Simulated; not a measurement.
Method: the program with B3LYP-D3(BJ)/def2-TZVP. No frequencies were computed at this level; a stability line speaks of the orbitals, not of the geometry.

Input:
```yaml
crystal:
  periodic: [false, false, false]
  atoms:
    - { symbol: Si, position_ang: [1.709346, 0.171692, 0.617456] }
    - { symbol: Si, position_ang: [0.229388, -0.534961, -0.911813] }
    - { symbol: C, position_ang: [-1.409811, 0.460837, -0.781862] }
    - { symbol: C, position_ang: [-1.524387, -0.67575, -0.136236] }
    - { symbol: H, position_ang: [2.974075, -0.286718, 0.001348] }
    - { symbol: H, position_ang: [2.344038, 0.775241, 1.84098] }
    - { symbol: H, position_ang: [-2.034281, 1.300539, -1.028732] }
    - { symbol: H, position_ang: [-2.288367, -1.210879, 0.398859] }
basis:
  gaussian: { orbitals: def2-tzvp }
hamiltonian:
  xc: b3lyp
  dispersion: d3bj
relax:
  max_steps: 150
```

Output:

```
[...]
1058 factors; their error is unknown
mean field evaluation 1: about -17880.7229 eV, gradient 6.3e1 eV
mean field evaluation 2: about -17762.8611 eV, gradient 1.7e2 eV
mean field evaluation 4: about -17888.5035 eV, gradient 2.7e1 eV
mean field evaluation 8: about -17891.6554 eV, gradient 2.4e-1 eV
mean field evaluation 16: about -17891.7015 eV, gradient 4.7e-3 eV
mean field -17891.70151804 eV, -657.5079033572 hartree, gradient 8.8e-5 eV, S^2 0.000000; 2 other end points of the search recorded, 0 dependent functions left out
reference -17891.70178252 eV, -657.5079130765 hartree; 22, 22 occupied and 138, 138 virtual orbitals, 1058 factors
relax step   1: F+E_penalty+E_count = -17892.09720261 eV  Δ(F+E_penalty+E_count) = +0.000e0 eV  max|allowed force component| = 1.631e0 eV/Å  Δτ_max = 0.0000 Å  (50 SCF iters, accepted)
these checks for a lower state are left out or cut short: starts, cluster_reference, orbital_swaps, neighbouring_geometries, increment
1058 factors; their error is unknown
mean field evaluation 32: about -17891.9439 eV, gradient 7.2e-3 eV
mean field -17891.94393178 eV, -657.5168118979 hartree, gradient 6.1e-5 eV, S^2 0.000000; 0 other end points of the search recorded, 0 dependent functions left out
reference -17891.94419852 eV, -657.5168217004 hartree; 22, 22 occupied and 138, 138 virtual orbitals, 1058 factors
relax step   2: F+E_penalty+E_count = -17892.33775457 eV  Δ(F+E_penalty+E_count) = -2.406e-1 eV  max|allowed force component| = 5.491e-1 eV/Å  Δτ_max = 0.1617 Å  (35 SCF iters, accepted)
these checks for a lower state are left out or cut short: starts, cluster_reference, orbital_swaps, neighbouring_geometries, increment
1058 factors; their error is unknown
mean field -17892.05901040 eV, -657.5210409591 hartree, gradient 1.4e-5 eV, S^2 0.000000; 0 other end points of the search recorded, 0 dependent functions left out
reference -17892.05928014 eV, -657.5210508718 hartree; 22, 22 occupied and 138, 138 virtual orbitals, 1058 factors
relax step   3: F+E_penalty+E_count = -17892.45251873 eV  Δ(F+E_penalty+E_count) = -1.148e-1 eV  max|allowed force component| = 5.460e-1 eV/Å  Δτ_max = 0.1950 Å  (39 SCF iters, accepted)
these checks for a lower state are left out or cut short: starts, cluster_reference, orbital_swaps, neighbouring_geometries, increment
1058 factors; their error is unknown
mean field -17892.15813372 eV, -657.5246836738 hartree, gradient 1.7e-5 eV, S^2 0.000000; 0 other end points of the search recorded, 0 dependent functions left out
reference -17892.15840335 eV, -657.5246935827 hartree; 22, 22 occupied and 138, 138 virtual orbitals, 1058 factors
relax step   4: F+E_penalty+E_count = -17892.55271028 eV  Δ(F+E_penalty+E_count) = -1.002e-1 eV  max|allowed force component| = 6.342e-1 eV/Å  Δτ_max = 0.1978 Å  (40 SCF iters, accepted)
these checks for a lower state are left out or cut short: starts, cluster_reference, orbital_swaps, neighbouring_geometries, increment
1058 factors; their error is unknown
mean field -17892.30123474 eV, -657.5299425394 hartree, gradient 2.0e-5 eV, S^2 0.000000; 0 other end points of the search recorded, 0 dependent functions left out
reference -17892.30150383 eV, -657.5299524281 hartree; 22, 22 occupied and 138, 138 virtual orbitals, 1058 factors
relax step   5: F+E_penalty+E_count = -17892.69845908 eV  Δ(F+E_penalty+E_count) = -1.457e-1 eV  max|allowed force component| = 7.342e-1 eV/Å  Δτ_max = 0.1951 Å  (39 SCF iters, accepted)
these checks for a lower state are left out or cut short: starts, cluster_reference, orbital_swaps, neighbouring_geometries, increment
1058 factors; their error is unknown
mean field evaluation 64: about -17892.4592 eV, gradient 4.8e-3 eV
mean field -17892.45918104 eV, -657.5357469588 hartree, gradient 2.0e-5 eV, S^2 0.000000; 0 other end points of the search recorded, 0 dependent functions left out
reference -17892.45944921 eV, -657.5357568138 hartree; 22, 22 occupied and 138, 138 virtual orbitals, 1058 factors
relax step   6: F+E_penalty+E_count = -17892.85911596 eV  Δ(F+E_penalty+E_count) = -1.607e-1 eV  max|allowed force component| = 7.853e-1 eV/Å  Δτ_max = 0.1911 Å  (40 SCF iters, accepted)
these checks for a lower state are left out or cut short: starts, cluster_reference, orbital_swaps, neighbouring_geometries, increment
1058 factors; their error is unknown
mean field -17892.59381757 eV, -657.5406947600 hartree, gradient 1.9e-5 eV, S^2 0.000000; 0 other end points of the search recorded, 0 dependent functions left out
reference -17892.59408400 eV, -657.5407045512 hartree; 22, 22 occupied and 138, 138 virtual orbitals, 1058 factors
relax step   7: F+E_penalty+E_count = -17892.99180109 eV  Δ(F+E_penalty+E_count) = -1.327e-1 eV  max|allowed force component| = 8.582e-1 eV/Å  Δτ_max = 0.1992 Å  (38 SCF iters, accepted)
these checks for a lower state are left out or cut short: starts, cluster_reference, orbital_swaps, neighbouring_geometries, increment
1058 factors; their error is unknown
mean field -17892.71158977 eV, -657.5450228086 hartree, gradient 1.9e-5 eV, S^2 0.000000; 0 other end points of the search recorded, 0 dependent functions left out
reference -17892.71185362 eV, -657.5450325048 hartree; 22, 22 occupied and 138, 138 virtual orbitals, 1058 factors
relax step   8: F+E_penalty+E_count = -17893.10820541 eV  Δ(F+E_penalty+E_count) = -1.164e-1 eV  max|allowed force component| = 8.543e-1 eV/Å  Δτ_max = 0.1949 Å  (38 SCF iters, accepted)
these checks for a lower state are left out or cut short: starts, cluster_reference, orbital_swaps, neighbouring_geometries, increment
1058 factors; their error is unknown
mean field -17892.84745158 eV, -657.5500156379 hartree, gradient 1.8e-5 eV, S^2 0.000000; 0 other end points of the search recorded, 0 dependent functions left out
reference -17892.84771698 eV, -657.5500253914 hartree; 22, 22 occupied and 138, 138 virtual orbitals, 1058 factors
relax step   9: F+E_penalty+E_count = -17893.23828657 eV  Δ(F+E_penalty+E_count) = -1.301e-1 eV  max|allowed force component| = 8.040e-1 eV/Å  Δτ_max = 0.1945 Å  (38 SCF iters, accepted)
these checks for a lower state are left out or cut short: starts, cluster_reference, orbital_swaps, neighbouring_geometries, increment
1058 factors; their error is unknown
mean field evaluation 96: about -17893.0188 eV, gradient 5.0e-3 eV
mean field -17893.01880392 eV, -657.5563127205 hartree, gradient 1.8e-5 eV, S^2 0.000000; 0 other end points of the search recorded, 0 dependent functions left out
reference -17893.01906903 eV, -657.5563224628 hartree; 22, 22 occupied and 138, 138 virtual orbitals, 1058 factors
relax step  10: F+E_penalty+E_count = -17893.40466276 eV  Δ(F+E_penalty+E_count) = -1.664e-1 eV  max|allowed force component| = 4.420e-1 eV/Å  Δτ_max = 0.1992 Å  (39 SCF iters, accepted)
these checks for a lower state are left out or cut short: starts, cluster_reference, orbital_swaps, neighbouring_geometries, increment
1058 factors; their error is unknown
mean field -17893.12439630 eV, -657.5601931687 hartree, gradient 1.8e-5 eV, S^2 0.000000; 0 other end points of the search recorded, 0 dependent functions left out
reference -17893.12466286 eV, -657.5602029647 hartree; 22, 22 occupied and 138, 138 virtual orbitals, 1058 factors
relax step  11: F+E_penalty+E_count = -17893.51069872 eV  Δ(F+E_penalty+E_count) = -1.060e-1 eV  max|allowed force component| = 4.597e-1 eV/Å  Δτ_max = 0.1948 Å  (38 SCF iters, accepted)
these checks for a lower state are left out or cut short: starts, cluster_reference, orbital_swaps, neighbouring_geometries, increment
1058 factors; their error is unknown
mean field -17893.20870147 eV, -657.5632913267 hartree, gradient 1.6e-5 eV, S^2 0.000000; 0 other end points of the search recorded, 0 dependent functions left out
reference -17893.20896473 eV, -657.5633010011 hartree; 22, 22 occupied and 138, 138 virtual orbitals, 1058 factors
relax step  12: F+E_penalty+E_count = -17893.59147332 eV  Δ(F+E_penalty+E_count) = -8.077e-2 eV  max|allowed force component| = 4.434e-1 eV/Å  Δτ_max = 0.1998 Å  (36 SCF iters, accepted)
these checks for a lower state are left out or cut short: starts, cluster_reference, orbital_swaps, neighbouring_geometries, increment
1058 factors; their error is unknown
mean field -17893.24814230 eV, -657.5647407502 hartree, gradient 2.2e-5 eV, S^2 0.000000; 0 other end points of the search recorded, 0 dependent functions left out
reference -17893.24840734 eV, -657.5647504905 hartree; 22, 22 occupied and 138, 138 virtual orbitals, 1058 factors
relax step  13: F+E_penalty+E_count = -17893.62941466 eV  Δ(F+E_penalty+E_count) = -3.794e-2 eV  max|allowed force component| = 6.228e-2 eV/Å  Δτ_max = 0.2000 Å  (30 SCF iters, accepted)
these checks for a lower state are left out or cut short: starts, cluster_reference, orbital_swaps, neighbouring_geometries, increment
1058 factors; their error is unknown
mean field evaluation 128: about -17893.2531 eV, gradient 2.5e-5 eV
mean field -17893.25305383 eV, -657.5649212456 hartree, gradient 2.5e-5 eV, S^2 0.000000; 0 other end points of the search recorded, 0 dependent functions left out
reference -17893.25331790 eV, -657.5649309501 hartree; 22, 22 occupied and 138, 138 virtual orbitals, 1058 factors
relax step  14: F+E_penalty+E_count = -17893.63347214 eV  Δ(F+E_penalty+E_count) = -4.057e-3 eV  max|allowed force component| = 1.003e-1 eV/Å  Δτ_max = 0.1222 Å  (31 SCF iters, accepted)
these checks for a lower state are left out or cut short: starts, cluster_reference, orbital_swaps, neighbouring_geometries, increment
1058 factors; their error is unknown
mean field -17893.25609873 eV, -657.5650331436 hartree, gradient 1.5e-5 eV, S^2 0.000000; 0 other end points of the search recorded, 0 dependent functions left out
reference -17893.25636313 eV, -657.5650428603 hartree; 22, 22 occupied and 138, 138 virtual orbitals, 1058 factors
relax step  15: F+E_penalty+E_count = -17893.63741244 eV  Δ(F+E_penalty+E_count) = -3.940e-3 eV  max|allowed force component| = 1.117e-1 eV/Å  Δτ_max = 0.0547 Å  (32 SCF iters, accepted)
these checks for a lower state are left out or cut short: starts, cluster_reference, orbital_swaps, neighbouring_geometries, increment
1058 factors; their error is unknown
mean field -17893.25617876 eV, -657.5650360849 hartree, gradient 1.5e-5 eV, S^2 0.000000; 0 other end points of the search recorded, 0 dependent functions left out
reference -17893.25644312 eV, -657.5650457998 hartree; 22, 22 occupied and 138, 138 virtual orbitals, 1058 factors
relax step  16: F+E_penalty+E_count = -17893.63763569 eV  Δ(F+E_penalty+E_count) = -2.232e-4 eV  max|allowed force component| = 7.947e-2 eV/Å  Δτ_max = 0.0195 Å  (33 SCF iters, accepted)
these checks for a lower state are left out or cut short: starts, cluster_reference, orbital_swaps, neighbouring_geometries, increment
1058 factors; their error is unknown
mean field -17893.25671129 eV, -657.5650556549 hartree, gradient 1.5e-5 eV, S^2 0.000000; 0 other end points of the search recorded, 0 dependent functions left out
reference -17893.25697567 eV, -657.5650653706 hartree; 22, 22 occupied and 138, 138 virtual orbitals, 1058 factors
relax step  17: F+E_penalty+E_count = -17893.63788835 eV  Δ(F+E_penalty+E_count) = -2.527e-4 eV  max|allowed force component| = 1.194e-2 eV/Å  Δτ_max = 0.0083 Å  (33 SCF iters, accepted)
these checks for a lower state are left out or cut short: starts, cluster_reference, orbital_swaps, neighbouring_geometries, increment
1058 factors; their error is unknown
mean field -17893.25666129 eV, -657.5650538173 hartree, gradient 1.5e-5 eV, S^2 0.000000; 0 other end points of the search recorded, 0 dependent functions left out
reference -17893.25692562 eV, -657.5650635315 hartree; 22, 22 occupied and 138, 138 virtual orbitals, 1058 factors
relax step  18: F+E_penalty+E_count = -17893.63790372 eV  Δ(F+E_penalty+E_count) = -1.537e-5 eV  max|allowed force component| = 1.340e-3 eV/Å  Δτ_max = 0.0044 Å  (34 SCF iters, accepted)
1058 factors; their error is unknown
mean field evaluation 160: about -17893.2567 eV, gradient 1.6e-4 eV
mean field -17893.25666129 eV, -657.5650538173 hartree, gradient 1.5e-5 eV, S^2 0.000000; 1 other end points of the search recorded, 0 dependent functions left out
reference -17893.25692562 eV, -657.5650635315 hartree; 22, 22 occupied and 138, 138 virtual orbitals, 1058 factors
Total energy: -17893.63816806 eV, -657.5790739326 hartree
Atom 0 at     2.137049     0.526576     0.798517 Å, force     0.000603     0.000624     0.001040 eV/Å
Atom 1 at     0.112728    -0.115710    -0.025268 Å, force    -0.000309     0.000780     0.001087 eV/Å
Atom 2 at    -1.355421     0.269764    -0.987159 Å, force     0.000242     0.000206     0.000471 eV/Å
Atom 3 at    -1.662299    -0.281682     0.200859 Å, force     0.000983    -0.000053    -0.001340 eV/Å
Atom 4 at     2.906833     0.229119    -0.460218 Å, force    -0.000228    -0.001249    -0.000687 eV/Å
Atom 5 at     2.373910    -0.729601     1.593276 Å, force     0.000037     0.000308    -0.000354 eV/Å
Atom 6 at    -1.929039     0.638886    -1.827020 Å, force    -0.000834    -0.000192     0.000202 eV/Å
Atom 7 at    -2.583760    -0.537351     0.707014 Å, force    -0.000494    -0.000424    -0.000417 eV/Å
Dipole moment:    -0.539654    -0.065735    -0.170408 e Å
```

Cost: about 80 core-seconds (a rough figure).
